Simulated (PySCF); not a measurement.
# Polarisability of `C[Si+](C)C`

Compound: C₃H₉Si (charge +1).
Cartesian coordinates in Å at the PBE0-D3(BJ)/def2-SVP level; atoms count from 1:
```xyz
13
C3H9Si angstrom
C     -0.523    1.739    0.145
Si    -0.021   -0.018    0.064
C      1.755   -0.426    0.229
C     -1.264   -1.340   -0.147
H     -0.035    2.295   -0.677
H     -0.150    2.195    1.080
H     -1.611    1.881    0.077
H      2.309    0.032   -0.612
H      1.950   -1.507    0.236
H      2.167    0.031    1.145
H     -0.850   -2.218   -0.668
H     -2.174   -0.984   -0.652
H     -1.564   -1.680    0.865
```

Level: wB97X-D/def2-SVPD (PySCF), static field, nuclei fixed, core orbitals frozen in the response. The polarisability tensor in these axes (au):

```
x   60.40  0.68  1.32
y    0.68 60.67  0.86
z    1.32  0.86 45.07
```

Diagonalise the tensor; give its mean and Δα, where Δα² is half the sum of the squared differences of the eigenvalues.

Principal values 44.91, 59.86 and 61.37 au; mean 55.38 au = 8.21 Å³ = 9.13 × 10⁻⁴⁰ C²·m²/J; Δα = 15.76 au (28 % of the mean).

Rayleigh depolarisation ratio (linearly polarised light, static tensor)?

ρ = 3Δα²/(45ᾱ² + 4Δα²) = 744.7/(138018 + 993.0) = 0.00536.

Give the principal axes and the span of the nuclei along them.

Largest value along (0.65, 0.75, 0.09), where the nuclei span 3.93 Å; middle along (0.75, -0.66, 0.03), 4.91 Å; least along (-0.08, -0.05, 1.00), 1.88 Å. The strongest response doesn't lie along the longest of the three spans.

Give the eigenvalues of the traceless quadrupole moment Θ = ½Σq(3rr − r²1), origin at the centre of nuclear charge.

-4.32, 1.54, 2.78 D·Å. The values depend on the origin, since the species is charged. The electronic extent ⟨r²⟩ about the same centre is 463 bohr², a root-mean-square distance of 1.80 Å for the 40 electrons.

Form Σ f/ω² (atomic units) for the 10 lowest TDDFT singlets, given as eV and f, and set it beside the mean polarisability, which is this sum over all singlets: 5.74, 0.0000; 5.74, 0.0002; 7.68, 0.0003; 8.10, 0.0692; 8.19, 0.0917; 8.47, 0.0030; 8.53, 0.0002; 8.87, 0.0017; 9.13, 0.1597; 9.16, 0.2727.

They add up to 5.68 au, 10.3 % of the 55.38 au; the largest single term is 2.41 au, from the state at 9.16 eV. Terms in order: 0.00, 0.00, 0.00, 0.78, 1.01, 0.03, 0.00, 0.02, 1.42, 2.41 au. Higher excitations give the rest. The strengths listed sum to 0.599.

Geometry: PBE0-D3(BJ)/def2-SVP; no solvent, vibrations or thermal averaging.

The TDDFT wB97X-D/def2-SVPD run behind this (13 atoms in its input) took 1.8 min (wall time) on one thread (processor not recorded).
